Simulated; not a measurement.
The numbers below are computed, except where a source is named.
Species: Fr IV. Configuration: [Hg] 6p4.

Code: a radial shooting solver on a logarithmic mesh with Libxc functionals. Model: scalar-relativistic Kohn-Sham, r2SCAN, spin-polarised, spherical densities, finite nucleus; open shells are filled with parallel spins first (spin-orbit coupling, left out, can overturn this in heavy ions); meta-GGA in the generalised Kohn-Sham scheme; Fermi nuclear charge, rms radius 5.6951 fm.

Energy parts (hartree):
| part | energy |
|---|---|
| total | -24249.2075 |
| kinetic | 27896.1421 |
| electron-nucleus | -60805.0427 |
| Hartree | 9087.2106 |
| exchange-correlation | -427.5175 |

Orbitals (lengths in bohr, moments of r in powers of bohr; <r^-3> diverges for s and p1/2; r(90%) holds 90 % of the orbital's charge):
| orbital | occ. | eigenvalue (hartree) | <r^4> | r(90%) | <r^-3> | <1/r> |
|---|---|---|---|---|---|---|
| 1s up | 1 | -3728.462 | 2.627e-07 | 0.0273 | - | 111.3 |
| 1s down | 1 | -3728.458 | 2.627e-07 | 0.0273 | - | 111.3 |
| 2s up | 1 | -684.1837 | 0.00003692 | 0.0970 | - | 26.23 |
| 2s down | 1 | -684.1832 | 0.00003692 | 0.0970 | - | 26.23 |
| 2p up | 3 | -578.6226 | 0.00003198 | 0.0935 | 37610 | 22.50 |
| 2p down | 3 | -578.6207 | 0.00003198 | 0.0935 | 37610 | 22.50 |
| 3s up | 1 | -170.0446 | 0.001308 | 0.235 | - | 9.713 |
| 3s down | 1 | -170.0435 | 0.001308 | 0.235 | - | 9.713 |
| 3p up | 3 | -140.1758 | 0.001506 | 0.245 | 8946 | 8.648 |
| 3p down | 3 | -140.1742 | 0.001506 | 0.245 | 8946 | 8.648 |
| 3d up | 5 | -111.9046 | 0.001161 | 0.230 | 1038 | 8.063 |
| 3d down | 5 | -111.9029 | 0.001161 | 0.230 | 1038 | 8.063 |
| 4s up | 1 | -42.21813 | 0.02738 | 0.501 | - | 4.206 |
| 4s down | 1 | -42.21497 | 0.02738 | 0.501 | - | 4.206 |
| 4p up | 3 | -32.40279 | 0.03722 | 0.541 | 2274 | 3.751 |
| 4p down | 3 | -32.39964 | 0.03721 | 0.541 | 2274 | 3.751 |
| 4d up | 5 | -21.69875 | 0.04830 | 0.580 | 237.7 | 3.381 |
| 4d down | 5 | -21.69514 | 0.04828 | 0.580 | 237.7 | 3.381 |
| 4f up | 7 | -10.10034 | 0.06436 | 0.621 | 51.01 | 3.018 |
| 4f down | 7 | -10.09630 | 0.06431 | 0.621 | 51.02 | 3.018 |
| 5s up | 1 | -9.31425 | 0.5645 | 1.06 | - | 1.833 |
| 5s down | 1 | -9.30516 | 0.5654 | 1.06 | - | 1.832 |
| 5p up | 3 | -6.41717 | 0.9457 | 1.21 | 481.5 | 1.586 |
| 5p down | 3 | -6.41114 | 0.9420 | 1.21 | 480.6 | 1.585 |
| 5d up | 5 | -3.18649 | 2.317 | 1.52 | 38.42 | 1.275 |
| 5d down | 5 | -3.17575 | 2.243 | 1.51 | 38.66 | 1.279 |
| 6s up | 1 | -2.06473 | 15.67 | 2.45 | - | 0.7535 |
| 6s down | 1 | -1.98964 | 15.29 | 2.44 | - | 0.7638 |
| 6p up | 3 | -1.39935 | 32.52 | 2.94 | 74.45 | 0.6177 |
| 6p down | 1 | -1.31534 | 33.68 | 2.97 | 74.96 | 0.6174 |

The highest occupied level is 6p down at -35.792 eV. The density falls to 0.001 e/bohr^3 at r = 3.75 bohr. The spin density at the nucleus is -22.45 e/bohr^3 (1s -2.44, 2s 1.13, 3s 1.62, 4s 1.56, 5s 6.27, 6s -30.59). For comparison, the ionisation energy in NIST's Atomic Spectra Database is 39 eV (theoretical). In exact Kohn-Sham theory the highest level is minus the ionisation energy, but local and semilocal functionals leave it too shallow, through self-interaction and a potential that decays too fast; potentials with the right tail come closer. Spin moment in Bohr magnetons: 2. Summed over all electrons, <r^2> = 49.99 bohr^2, which gives a Langevin (diamagnetic) susceptibility term of -39.6 x 10^-6 cm^3/mol.

The run behind this took 0.35 s on one thread (processor not recorded).
